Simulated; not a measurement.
S-phenylthianthrenium hydroxide (C18H14OS2) was relaxed with PBE-D4 (def2-SVP) in these states: charge -1 doublet, neutral singlet. The geometries follow in no particular order.

A:

```xyz
35

O    -1.7117    0.1237    2.4341
H    -1.8235    1.0049    2.8459
C    -1.6489   -3.7883   -0.3520
C    -0.3802   -3.2188   -0.5469
C    -0.1563   -1.8703   -0.2332
C    -1.2109   -1.1107    0.2925
S    -0.9890    0.6441    0.6814
C    -0.3454    1.0747   -1.1299
C    -0.8042    0.4170   -2.2849
C    -0.6315    0.9910   -3.5549
C     0.0054    2.2350   -3.6867
C     0.4710    2.9034   -2.5466
C     0.2780    2.3251   -1.2779
S     0.8093    3.2561    0.1555
C     1.4146    1.9400    1.1810
C     2.6623    2.0861    1.8217
C     3.1405    1.0831    2.6717
C     2.3770   -0.0778    2.8905
C     1.1316   -0.2301    2.2719
C     0.6586    0.7745    1.4122
C    -2.4769   -1.6689    0.5156
C    -2.6933   -3.0128    0.1757
H    -1.8219   -4.8448   -0.6068
H     0.4446   -3.8254   -0.9501
H     0.8276   -1.4102   -0.4016
H    -1.3173   -0.5530   -2.2014
H    -0.9996    0.4608   -4.4466
H     0.1476    2.6856   -4.6804
H     0.9904    3.8702   -2.6321
H     3.2513    2.9958    1.6329
H     4.1154    1.2070    3.1664
H     2.7443   -0.8636    3.5672
H     0.4833   -1.0882    2.4914
H    -3.2561   -1.0561    0.9859
H    -3.6860   -3.4589    0.3385
```

B:

```xyz
35

O    -1.7242    1.6054    1.8706
H    -2.6637    1.5372    1.6060
C     2.9252    0.1247    2.9582
C     2.9199   -0.0839    1.5706
C     1.7245   -0.0393    0.8346
C     0.5058    0.2206    1.5207
S    -1.0700    0.0463    0.6717
C    -0.5594   -1.4750   -0.3859
C     0.1400   -2.5330    0.2374
C     0.1916   -3.8121   -0.3576
C    -0.4502   -4.0446   -1.5823
C    -1.1430   -3.0017   -2.2208
C    -1.2065   -1.7246   -1.6067
S    -2.2756   -0.5299   -2.3891
C    -1.5424    1.0280   -1.9681
C    -1.6762    2.0836   -2.8905
C    -1.1608    3.3572   -2.5918
C    -0.4928    3.5633   -1.3622
C    -0.3573    2.5201   -0.4457
C    -0.8565    1.2319   -0.7508
C     0.5012    0.4538    2.9110
C     1.7015    0.4091    3.6252
H     3.8695    0.0753    3.5237
H     3.8678   -0.2829    1.0430
H     1.7211   -0.1606   -0.2579
H     0.6234   -2.3574    1.2098
H     0.7357   -4.6278    0.1455
H    -0.4116   -5.0416   -2.0510
H    -1.6388   -3.1614   -3.1911
H    -2.1680    1.8863   -3.8572
H    -1.2823    4.1825   -3.3104
H    -0.0814    4.5567   -1.1189
H     0.1056    2.6748    0.5392
H    -0.4694    0.7066    3.3623
H     1.6973    0.6123    4.7082
```

Question: Judge from the bond lengths which geometry belongs to which state (an estimate).

Answer: A is the neutral singlet (O1–S7 1.966 Å, S7–C20 1.807 Å, S7–C8 1.970 Å); B is the charge -1 doublet (O1–S7 2.073 Å, S7–C20 1.864 Å, S7–C8 1.922 Å).

At PBE-D4/def2-SVP the highest occupied level of the relaxed charge -1 doublet lies above zero (up to 1.46 eV). Energy differences put its binding near zero (0.04 eV; each at its own geometry, to the charge 0 singlet, at PBE0-D4/def2-TZVP), which leaves it undecided.

Of two timed runs behind this (PBE-D4/def2-SVP relaxation; inputs of 35 atoms), the shorter took 33 s of wall time and the longer 60 s, on one NVIDIA H100 GPU, with 2 threads of AMD EPYC 7R13. Launch command: `dft run in.yaml --threads 2 --pin off --events-out ev --progress --plain --max-ram 32768MiB --backend cuda --devices 0, --max-vram 18GiB`. The hosts and some GPUs were shared, and the program was a development build.
